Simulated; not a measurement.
Values are calculated unless marked as measured or tabulated.
Problem. Species: Md9+. Configuration: [Xe] 4f14 5d9 5f11 6s2 6p2 (not the ground configuration). Level of theory: non-relativistic Kohn-Sham, PBE, spin-polarised, spherical densities, point nucleus; open shells are filled with parallel spins first (spin-orbit coupling, left out, can overturn this in heavy ions); relativity is left out, which matters for an element this heavy (a radial shooting solver on a logarithmic mesh with Libxc functionals). Some entries of the table are withheld. Estimate them.

| orbital | occ. | eigenvalue (hartree) | <r^2> (bohr^2) |
|---|---|---|---|
| 1s up | 1 | -4486.722 | 0.0002990 |
| 1s down | 1 | -4486.717 | 0.0002990 |
| 2s up | 1 | -797.2446 | 0.004558 |
| 2s down | 1 | -797.2284 | 0.004558 |
| 2p up | 3 | -773.9708 | 0.003338 |
| 2p down | 3 | -773.9565 | 0.003338 |
| 3s up | 1 | -210.8072 | 0.02707 |
| 3s down | 1 | -210.7719 | 0.02707 |
| 3p up | 3 | -199.1784 | 0.02458 |
| 3p down | 3 | -199.1448 | 0.02458 |
| 3d up | 5 | -177.4497 | 0.01843 |
| 3d down | 5 | -177.4200 | 0.01842 |
| 4s up | 1 | -59.42039 | 0.1176 |
| 4s down | 1 | -59.39845 | 0.1176 |
| 4p up | 3 | -53.86980 | 0.1169 |
| 4p down | 3 | -53.84607 | 0.1168 |
| 4d up | 5 | -43.47210 | 0.1133 |
| 4d down | 5 | -43.44423 | 0.1132 |
| 4f up | 7 | -28.91794 | 0.1007 |
| 4f down | 7 | -28.88250 | 0.1006 |
| 5s up | 1 | -16.94844 | 0.4691 |
| 5s down | 1 | -16.81934 | 0.4683 |
| 5p up | 3 | -14.65607 | 0.5017 |
| 5p down | 3 | -14.52508 | 0.5008 |
| 5d up | 5 | (1) | 0.5896 |
| 5d down | 4 | (2) | 0.5882 |
| 6s up | 1 | -5.94405 | 1.946 |
| 6s down | 1 | -5.80138 | 1.965 |
| 5f up | 7 | -5.57142 | 0.8971 |
| 5f down | 4 | -5.42982 | 0.8960 |
| 6p up | 2 | -5.17253 | 2.223 |
| 6p down | 0 | -5.03630 | 2.255 |

Solution. 
(1) 5d up eigenvalue (hartree): -10.56025
(2) 5d down eigenvalue (hartree): -10.42535

Timing: the calculation behind this took 0.53 s of wall time on one thread (processor not recorded).
